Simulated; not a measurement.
Results of a calculation; reference values are marked as such.
Ti I, 22 electrons, occupied as [Ar] 3d2 4s2 (the NIST ground configuration). Level of theory: non-relativistic Kohn-Sham, MS2 meta-GGA, spin-polarised, spherical densities, point nucleus; open shells are filled with parallel spins first; meta-GGA in the generalised Kohn-Sham scheme (a radial shooting solver on a logarithmic mesh with Libxc functionals).

Local quantities along the radius. ELF = 1/(1 + alpha^2) is the electron localisation function; alpha = (tau - tau_W)/tau_unif compares the Pauli kinetic energy density with that of the uniform gas (summed over spins).

```
   r/bohr * ELF (the largest magnitude, 1, reaches the edge; | marks zero)
 0.003988 |                                                      *
 0.004606 |                                                      *
 0.005277 |                                                      *
 0.006094 |                                                      *
 0.006982 |                                                      *
 0.008064 |                                                      *
 0.009313 |                                                      *
  0.01067 |                                                      *
  0.01232 |                                                      *
  0.01412 |                                                      *
   0.0163 |                                                      *
  0.01868 |                                                      *
  0.02157 |                                                      *
  0.02471 |                                                      *
  0.02854 |                                                      *
  0.03296 |                                                      *
  0.03776 |                                                     *
  0.04361 |                                                     *
  0.04997 |                                                   *
  0.05771 |                                                *
  0.06611 |                                           *
  0.07635 |                                *
  0.08748 |                      *
    0.101 |               *
   0.1167 |             *
   0.1337 |                *
   0.1544 |                        *
   0.1769 |                                 *
   0.2043 |                                         *
    0.234 |                                            *
   0.2703 |                                              *
   0.3096 |                                            *
   0.3576 |                                      *
    0.413 |                      *
   0.4731 |         *
   0.5464 |      *
    0.626 |            *
    0.723 |                             *
   0.8283 |                                         *
   0.9566 |                                             *
    1.096 |                                            *
    1.266 |                                         *
    1.462 |                               *
    1.675 |                  *
    1.934 |         *
    2.216 |      *
    2.559 |          *
    2.932 |                    *
    3.386 |                                   *
    3.879 |                                            *
     4.48 |                                               *
    5.174 |                                                *
    5.928 |                                               *
    6.846 |                                            *
    7.843 |                                    *
    9.058 |                      *
    10.38 |        *
    11.98 | *
```

On this mesh the ELF has minima near r = 0.12, 0.55, 2.2 bohr, which separate the shells, and maxima near 0.27 (0.85), 0.96 (0.83), 5.2 (0.89).

Self-consistent cycle (total energy in hartree, residual of the potential): 1: -849.010825, 3e+00; 2: -849.189072, 2e+00; 3: -849.269910, 2e-01; 4: -849.270895, 3e-02; 5: -849.271009, 5e-03; 6: -849.271013, 4e-03; 7: -849.271014, 2e-03; 8: -849.271014, 2e-03; 9: -849.271014, 2e-03; 10: -849.271014, 2e-03; 11: -849.271014, 9e-04; 12: -849.271014, 7e-04; 13: -849.271014, 5e-04; 14: -849.271014, 2e-04; 15: -849.271014, 5e-05; 16: -849.271014, 1e-05; 17: -849.271014, 1e-06.

Run time: the calculation behind this needed 0.18 s of wall time on one thread of AMD EPYC 7R43. The host was shared with other jobs, which can slow a run.
